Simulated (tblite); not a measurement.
Compound: C2H5FNSi (doublet state).
Numbering: `[CH2:1]=[CH:2][Si:3]([NH2:4])[F:5]` (hydrogens: H6, H7 on C1; H8 on C2; H9, H10 on N4)

Geometry (GFN2-xTB, Å), atoms numbered from 1 in this order:
```xyz
10
C2H5FNSi angstrom
C      1.7031   -0.4794    0.3698
C      0.9962    0.6361    0.1760
Si    -0.8551    0.7531    0.2440
N     -1.9183   -0.5184   -0.1792
F     -1.3312    1.9471   -0.7557
H      1.2342   -1.4467    0.4465
H      2.7796   -0.4717    0.4227
H      1.5304    1.5778    0.1326
H     -1.8362   -1.4289    0.2363
H     -2.2937   -0.5642   -1.1156
```

Computed values, GFN2-xTB/tblite, gas phase, harmonic and unscaled. Errors from tens to a few hundred cm⁻¹ against measured bands are possible. One conformer, not necessarily the lowest. Open shells enter through the occupations alone, without spin polarisation, and single modes of such species can be off by tens of per cent.

Harmonic wavenumbers (cm⁻¹): 90.8, 122.3, 163.0, 198.2, 238.5, 346.6, 354.5, 524.0, 670.0, 749.2, 822.5, 860.9, 943.4, 979.5, 1017.2, 1262.1, 1408.6, 1486.9, 1583.4, 3031.0, 3087.5, 3107.2, 3417.8, 3534.9.

A = 6560, B = 2843, C = 2098 MHz; mass 90.018 u (most abundant isotopes); point group C1, symmetry number 1; spin multiplicity 2.

Problem. What is the zero-point energy?

Solution. ½Σν̃ = 15000 cm⁻¹ = 42.89 kcal/mol.

Problem. What is S at 298.15 K and 1 bar for an ideal gas of classical rigid rotors and harmonic oscillators?

Solution. Translation 39.43, rotation 26.51, vibration 17.44, spin (R ln 2) 1.38: S = 84.8 cal/(mol K).

Problem. And Cp and H(298.15 K) − H(0)?

Solution. Cp = 26.10 cal/(mol K), of which vibrations give 18.15 (their classical limit is 24 R = 47.7); H(298.15 K) − H(0) = 5.23 kcal/mol without the zero-point energy, 2.86 from vibrations.

Problem. Blend soft modes into free rotors: weight 1/[1 + (100 cm⁻¹/ν̃)⁴] for the oscillator and the rest for a rotor with moment μB/(μ + B), μ = h/(8π²ν), B = 10⁻⁴⁴ kg m². What vibrational entropy results?

Solution. 16.90 cal/(mol K) in place of 17.44, which changes −T·S at 298.15 K by +0.16 kcal/mol.

Problem. What must be added to the electronic energy to get the Gibbs energy at 298.15 K and 1 bar?

Solution. ZPE + [H(298.15 K) − H(0)] − T·S = 42.89 + 5.23 − 25.27 = 22.85 kcal/mol.

Problem. Which modes carry the vibrational entropy at 298.15 K?

Solution. 90.8 cm⁻¹: 3.64; 122.3 cm⁻¹: 3.06; 163.0 cm⁻¹: 2.51; 198.2 cm⁻¹: 2.15; 238.5 cm⁻¹: 1.81; 346.6 cm⁻¹: 1.18 cal/(mol K); the other 18 give 3.07 together.

Problem. How do the functions run with temperature in this model?

Solution. 
```csv
T (K),S (cal/(mol K)),Cp (cal/(mol K)),H − H(0) (kcal/mol),G − H(0) (kcal/mol),ln q(vib)
50,54.1,10.6,0.44,-2.27,0.12
100,62.9,15.1,1.08,-5.21,0.71
373.15,91.0,29.4,7.32,-26.63,5.14
500,100.2,33.9,11.35,-38.77,7.08
750,115.2,39.7,20.61,-65.78,10.57
1000,127.2,43.6,31.06,-96.12,13.65
```

q(vib) and H(0) count from the zero-point level.

Hindered rotation and anharmonicity are outside this model. Other conformers, if any are populated, would add a mixing term that is left out. The structure is chiral; the term R ln 2 for an equal mix with its mirror image is left out.

On one thread, Arm Neoverse V1 (aarch64), shared host with 32 logical CPUs at a one-minute load of 49, this took 0.19 s. The figure is for the frequency step alone.
